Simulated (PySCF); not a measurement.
$^{19}$F chemical shifts

All values are calculated (PySCF): shieldings: GIAO PBE0/pcSseg-1, structure optimised with GFN2-xTB. Averaged over atoms made equivalent by symmetry, fast rotation or ring inversion, non-relativistic, no solvent, single conformer.

Shieldings were converted by a linear fit to measured shifts: $^{19}$F: δ = 146.13 − 0.903σ +14.6 on sp3 carbon (rms 6.0 ppm, 223 shifts, 7.0 ppm with the 5 outliers that the fit left out vs CFCl3, solution or neat liquid). Occasional misses reach two or three times the rms, and more in compound classes unlike the fitted ones.

(1) Give the $^{19}$F shifts of `C=C[C@@H]([SiH3])/C(F)=C\F`, `C=C(F)[Si]1(COC)[SiH2]O[SiH2]1`, `CO[SiH2]C/C=C\C=C\F`.

(2) Order these by $^{19}$F shift, lowest first.
A. CCC[P@](C)(=O)C(F)(F)F
B. N#C/C=C(\C#N)C(F)F
C. CC[P@@](C)(=O)CC(F)(F)F
D. C[C@@H]1CC[C@@]1([SiH3])C(=O)F
E. C=C(F)[Si]1(C[SiH3])[SiH2]O[SiH2]1

## Answers

(1) 
| compound | environment | δ (ppm) |
| --- | --- | --- |
| [CH2:1]=[CH:2][C@@H:3]([SiH3:4])/[C:5]([F:6])=[CH:7]\[F:8] | F6: vinylic fluorine | -165.5 |
| [CH2:1]=[CH:2][C@@H:3]([SiH3:4])/[C:5]([F:6])=[CH:7]\[F:8] | F8: vinylic fluorine | -177.8 |
| C=C(F)[Si]1(COC)[SiH2]O[SiH2]1 | vinylic fluorine | -91.3 |
| CO[SiH2]C/C=C\C=C\F | vinylic fluorine | -117.6 |

(2) B (-116.5 ppm, fluorine of a CF2 group), E (-88.9 ppm, vinylic fluorine), A (-77.3 ppm, fluorine of a CF3 group), C (-60.2 ppm, fluorine of a CF3 group), D (27.3 ppm, fluorine bonded to C).

Timing: 8 timed runs behind this (PBE0/pcSseg-1 NMR shielding; inputs of 11 to 21 atoms) took 22 s to 1.9 min of wall time each (median 66 s), on one thread of various Arm Neoverse processors. The hosts were shared, so the times are rough.
